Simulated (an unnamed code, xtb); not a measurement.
One start relaxed at several levels (xtb for GFN2-xTB, else the unnamed code in def2-SVP; the unnamed code runs restricted): [Cl6HOSi2]+ (intended: SMILES Cl[Si](Cl)(Cl)[OH+][Si](Cl)(Cl)Cl), torsions set: Cl1-Si2-O5-Si6 = 180 deg, Si2-O5-Si6-Cl7 = -60 deg.

```xyz
10

Cl    -1.2100     0.3892    -2.9285
Si    -0.9641     0.9553    -1.0495
Cl     0.1927     2.5353    -0.7516
Cl    -2.5431     0.7857     0.1124
O      0.1363    -0.3884    -0.3981
Si     0.9154    -0.7438     1.2553
Cl     2.0272     0.8607     1.5407
Cl     1.8744    -2.4339     0.9249
Cl    -0.7377    -0.8771     2.3452
H      0.3089    -1.0830    -1.0508
```
Charge +1, spin multiplicity 1.

PBE started from a stationary point reached with GFN2-xTB; PBE0 started from a stationary point reached with GFN2-xTB. Bonds are judged by distance (1.2 times the sum of covalent radii, 1.32 for bridging hydrogen, 1.5 where pieces are held stiffly; atoms across a flat four-ring of two O, N, S or halogen bridges, and doubly bridged s-block atoms, are not joined).

```csv
level,first stationary point,lowering from it (kcal/mol),final structure,point group,Cl–Si bonds (Å),O–Si bonds (Å),O–H bonds (Å),lowest mode (cm⁻¹),"rough cost (core-s, shared machine)"
GFN2-xTB,very flat minimum (lowest mode 10i cm⁻¹; its symmetry is not resolved),0.0,same bonds,C2v,1.972 to 1.984,1.856 to 1.857,0.969,10i,-
PBE,very flat minimum (lowest mode 18 cm⁻¹; its symmetry is not resolved),0.0,same bonds,C2,2.015 to 2.023,1.832,0.989,18,500 (from a pre-relaxed start)
PBE0,minimum,0.0,same bonds,C2,(withheld),(withheld),(withheld),21,900 (from a pre-relaxed start)
```

**Question.** Estimate the withheld PBE0 entries.

**Answer.** 
- PBE0, Cl–Si bonds (Å): 1.999 to 2.006
- PBE0, O–Si bonds (Å): 1.811
- PBE0, O–H bonds (Å): 0.979

GFN2-xTB: Another start of this set ends 0.18 kcal/mol lower at this level (same bonds; that end against this one: another conformation, Cl–Si–O–Si torsions 40/80/160° against 60/61/180°; C2).
